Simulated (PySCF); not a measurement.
PySCF was given this input:
```python
from pyscf import gto, scf, solvent

mol = gto.M(
    atom='''
B     0.544151    0.220376   -0.150240
H     1.538807    0.849214   -0.233331
Cl    0.360351   -0.625829    1.458642
Cl   -0.943364    1.158154   -0.646450
N     0.570095   -1.021694   -1.218914
H    -0.310098   -1.524996   -1.100326
H     1.344153   -1.652591   -1.015969
H     0.626937   -0.671165   -2.174048
''',
    basis='6-31g*',
    charge=0,
    spin=0,
    verbose=4,
)

mf = scf.RHF(mol)
mf = mf.PCM()
mf.with_solvent.method = 'IEF-PCM'
mf.with_solvent.eps = 46.826
mf.kernel()
```

Q: What does this run give for the nuclear repulsion energy, total energy, HOMO-LUMO gap, number of basis functions, Mulliken (on the basis functions themselves) charges in atom order, HOMO energy?

A: 
```
Property                                                                                                                                  Result
------------------------------------------------------------------  ----------------------------------------------------------------------------
nuclear repulsion energy                                                                                                             201.6941 Eh
total energy                                                                                                                       -1000.5522 Eh
HOMO-LUMO gap                                                                                                                           17.12 eV
number of basis functions                                                                                                                     72
Mulliken (on the basis functions themselves) charges in atom order  B1 0.34, H2 -0.03, Cl3 -0.35, Cl4 -0.35, N5 -0.99, H6 0.46, H7 0.46, H8 0.46
HOMO energy                                                                                                                            -11.44 eV
```
